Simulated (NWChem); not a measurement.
```csv
,SMILES,formula,geometry optimised at
A,N(=C=O)[SiH3],CH3NOSi,PBE-D3(BJ)/def2-SVP
B,[Cl][PbH],"PbHCl, singlet",PBE0/def2-SVP
C,[Cl][InH][Cl],InHCl2,PBE0/def2-SVP
D,C#CBO,C2H3BO,PBE0/def2-SVP
```

### Question
Rank by static isotropic polarisability, lowest first, as NWChem gives it at LC-BLYP (range parameter 0.33 per bohr)/def2-SVPD; def2 core potentials past Kr. Flexible species stand in one conformer each, which need not be the lowest.

### Answer
D (42.0 bohr³), A (51.0 bohr³), B (60.6 bohr³), C (64.3 bohr³)
